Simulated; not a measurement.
All-electron atom: neutral curium in [Rn] 5f7 6d1 7s2 (the NIST ground configuration).

Method: scalar-relativistic Kohn-Sham, PBE, spin-polarised, spherical densities, finite nucleus; open shells are filled with parallel spins first (spin-orbit coupling, left out, can overturn this in heavy ions); Fermi nuclear charge, rms radius 5.8153 fm; hard spherical wall at 2 bohr; computed with a radial shooting solver on a logarithmic mesh with Libxc functionals.

Energy parts (eV):
total: -848170.27
kinetic: 1018916.74
electron-nucleus: -2175104.58
Hartree: 322067.23
exchange-correlation: -14049.67

Orbitals (lengths in bohr, moments of r in powers of bohr):
orbital,occ.,eigenvalue (eV),<1/r>
1s up,1,-128597.5,132.6
1s down,1,-128597.5,132.6
2s up,1,-24368.13,31.29
2s down,1,-24367.98,31.29
2p up,3,-19924.23,25.51
2p down,3,-19924.09,25.51
3s up,1,-6167.656,11.49
3s down,1,-6166.691,11.49
3p up,3,-4946.169,9.877
3p down,3,-4945.150,9.878
3d up,5,-3951.643,9.115
3d down,5,-3950.796,9.116
4s up,1,-1544.086,5.024
4s down,1,-1543.384,5.023
4p up,3,-1146.069,4.370
4p down,3,-1145.483,4.369
4d up,5,-768.3008,3.943
4d down,5,-767.6450,3.943
4f up,7,-376.4415,3.600
4f down,7,-375.4477,3.601
5s up,1,-288.6949,2.271
5s down,1,-285.5196,2.280
5p up,3,-166.0471,1.929
5p down,3,-162.0266,1.938
5d up,5,-44.1425,1.587
5d down,5,-39.4369,1.595
5f up,7,68.1080,1.193
5f down,0,73.1539,1.195
6s up,1,16.1208,1.104
6s down,1,20.8167,1.100
6p up,3,58.9131,1.065
6p down,3,63.2217,1.060
6d up,1,117.1210,1.108
6d down,0,121.0023,1.104
6f up,0,197.5317,1.238
6f down,0,201.1848,1.239
7s up,1,211.7212,1.243
7s down,1,215.4076,1.243
7p up,0,270.2207,1.266
7p down,0,273.9144,1.266
7d up,0,342.2655,1.306
7d down,0,345.9570,1.306

The highest occupied level is 7s down at 215.41 eV. The configuration is held as typed, so some empty levels lie below it. The electron density at the nucleus is 9.659e+06 e/bohr^3 (large components only). The density falls to 0.001 e/bohr^3 at r = 1.98 bohr. Spin moment in Bohr magnetons: 8. Summed over all electrons, <r^2> = 43.16 bohr^2, which gives a Langevin (diamagnetic) susceptibility term of -34.2 x 10^-6 cm^3/mol. The spin density at the nucleus is -71.44 e/bohr^3 (1s -0.21, 2s -7.13, 3s -26.23, 4s 28.82, 5s -99.91, 6s 33.02, 7s 0.20). The pressure on the wall is 39600 GPa.

The calculation behind this needed 0.29 s of wall time on one thread (processor not recorded).
